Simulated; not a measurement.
```yaml
crystal:
  periodic: [false, false, false]
  atoms:
    - {symbol: F, position_ang: [-1.966990, -0.202041, 0.975764]}
    - {symbol: Si, position_ang: [-0.842644, -0.419856, 0.135815]}
    - {symbol: Si, position_ang: [0.876831, -0.972449, 1.862290]}
    - {symbol: C, position_ang: [-0.383345, 0.838877, -1.094883]}
    - {symbol: C, position_ang: [-0.627395, -0.359793, -2.099503]}
    - {symbol: H, position_ang: [0.772727, 0.147818, 3.112171]}
    - {symbol: H, position_ang: [2.091642, -0.040843, 1.197856]}
    - {symbol: H, position_ang: [0.859893, -1.891344, 2.200442]}
    - {symbol: H, position_ang: [-1.466734, 1.486679, -1.168396]}
    - {symbol: H, position_ang: [0.461366, 1.586963, -1.368289]}
    - {symbol: H, position_ang: [0.694862, -0.548871, -2.216502]}
    - {symbol: H, position_ang: [-1.515825, -0.646060, -2.300393]}
basis:
  gaussian: {orbitals: def2-SVP}
magnetization: {spin_polarized: true, initial_magnetization: 2}
hamiltonian: {xc: {name: BHLYP}}
relax: {f_tol: 0.001, max_steps: 3}
```

```sh
$ dft run in.yaml --threads 4 --pin off --events-out ev --progress --plain --max-ram 10444MiB
```

Shortened log:

```
Functional definition: BHLYP
1206 factors; integrals over basis functions are off by at most 2.8e-4 eV
mean field evaluation 1: about -20632.1744 eV, gradient 2.8e1 eV
mean field evaluation 2: about -20633.4693 eV, gradient 2.5e1 eV
mean field evaluation 4: about -20636.0004 eV, gradient 1.2e0 eV
mean field evaluation 8: about -20636.0434 eV, gradient 9.2e-2 eV
mean field evaluation 16: about -20636.0437 eV, gradient 5.8e-4 eV
mean field -20636.04374027 eV, -758.3606198419 hartree, gradient 4.2e-5 eV, S^2 2.015242; 0 other end points of the search recorded, 0 dependent functions left out
reference -20636.04393073 eV, -758.3606268415 hartree; 29, 27 occupied and 84, 86 virtual orbitals, 1206 factors
relax step   1: F+E_penalty+E_count = -20636.04374027 eV  Δ(F+E_penalty+E_count) = +0.000e0 eV  max|allowed force component| = 3.398e1 eV/Å  Δτ_max = 0.0000 Å  (34 SCF iters, accepted)
1206 factors; integrals over basis functions are off by at most 4.1e-4 eV
mean field -20644.85539754 eV, -758.6844422739 hartree, gradient 2.2e-5 eV, S^2 2.009702; 0 other end points of the search recorded, 0 dependent functions left out
reference -20644.85558796 eV, -758.6844492717 hartree; 29, 27 occupied and 84, 86 virtual orbitals, 1206 factors
relax step   2: F+E_penalty+E_count = -20644.85539754 eV  Δ(F+E_penalty+E_count) = -8.812e0 eV  max|allowed force component| = 1.069e1 eV/Å  Δτ_max = 0.1944 Å  (38 SCF iters, accepted)
1206 factors; integrals over basis functions are off by at most 6.2e-4 eV
mean field -20647.12739049 eV, -758.7679364748 hartree, gradient 8.5e-6 eV, S^2 2.007927; 0 other end points of the search recorded, 0 dependent functions left out
reference -20647.12758078 eV, -758.7679434679 hartree; 29, 27 occupied and 84, 86 virtual orbitals, 1206 factors
relax step   3: F+E_penalty+E_count = -20647.12739049 eV  Δ(F+E_penalty+E_count) = -2.272e0 eV  max|allowed force component| = 2.114e0 eV/Å  Δτ_max = 0.1946 Å  (38 SCF iters, accepted)
Error: geometry relaxation did not converge after 3 steps: max|allowed force component| = 2.11e0 eV/Å (threshold 1.0e-3). Raise `relax.max_steps` over both its present limit and 3, loosen `relax.f_tol`, or start from a geometry closer to equilibrium. Where this run's directory can be resumed (`checkpoint.write`), a resume goes on for up to `relax.max_steps` more
```

(1) What is wrong with this run?

Answers

(1) The relaxation is allowed too few steps for its threshold. The calculation stopped without meeting its thresholds.

The run that failed lasted 10 s of wall time on 4 threads of Arm Neoverse V1. The host was shared with other jobs. The program was a development build.
